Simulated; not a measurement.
Calculated with an electronic-structure code (gas phase, PBE0-D4/def2-TZVP geometries, no zero-point term in ΔE). CBS: MP2 limit from def2 TZ/QZ plus the TZ coupled-cluster correction, frozen cores. Functionals use def2-TZVPP. B3LYP here is the variant with VWN-RPA as its local correlation; programs differ in this. Each species was taken in one conformer, which may not be the lowest. Close contacts that the SMILES don't draw, and that count in the energies: Cl···B 2.15 Å in `BC(F)Cl`; F···B 1.87 Å in `B[SiH2]C(B)F`.

`B[SiH2][SiH](N)F` + `BC(F)Cl` → `B[SiH2]C(B)F` + `N[SiH](F)Cl`  (redistribution)

Task: Is it downhill or uphill in electronic energy at CCSD(T)/CBS, and by how much? (Best estimate.)

Result: The calculation gave: Downhill: ΔE = -152.3 kJ/mol.

Task: What do these levels give: PBE0-D4, B3LYP-D4, ωB97X-V, HF/def2-TZVPP, SCS-MP2/def2-TZVPP, MP2/def2-QZVPP? (Best estimate.)

Result: Computed: PBE0-D4 -139.3, B3LYP-D4 -144.3, ωB97X-V -150.8, HF/def2-TZVPP -145.1, SCS-MP2/def2-TZVPP -155.1, MP2/def2-QZVPP -161.9 kJ/mol.

Largest T1 diagnostic among the species: 0.014.

In def2-TZVPP, CCSD(T) changes the Hartree–Fock value by −4.8 kJ/mol (the triples alone add +0.7 kJ/mol) and MP2 changes it by −15.2 kJ/mol. From PBE to PBE0 (25 % exact exchange), in def2-TZVPP and without D4, ΔE moves by −7.3 kJ/mol.

Wall times of runs on species here (7 to 12 atoms): PBE0-D4/def2-TZVPP single point (4 runs), 2.3 to 5.5 s each; PBE0-D4/def2-TZVP vibrational analysis (3 runs), 77 s to 4.3 min each. They ran on 2 to 4 threads of various Arm Neoverse and Intel Xeon processors (where recorded). Some hosts were shared, and the program was a development build.
